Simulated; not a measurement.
Values are calculated unless marked as measured or tabulated.
Problem. Ionisation of Bh+, [Rn] 5f14 6d4 7s2, to Bh2+, [Rn] 5f14 6d4 7s1, under several functionals. Scalar-relativistic Kohn-Sham, spin-unpolarised, spherical densities, finite nucleus; a radial shooting solver on a logarithmic mesh with Libxc functionals. Known Delta-SCF values: RPBE 18.708 eV. What does B86b exchange with PBE correlation give, and what is its highest occupied eigenvalue?

Solution. 18.850 eV by Delta-SCF; the 6d eigenvalue is -13.020 eV. NIST: 17.5 eV (semi-empirical).

Beside tabulated values, note that spin-unpolarised runs miss the spin-polarisation part of the exchange energy of open shells, and scalar-relativistic runs lack spin-orbit coupling.

Time and hardware: 10 timed runs behind this needed 0.27 to 0.37 s of wall time each (median 0.34 s), on one thread (processor not recorded).
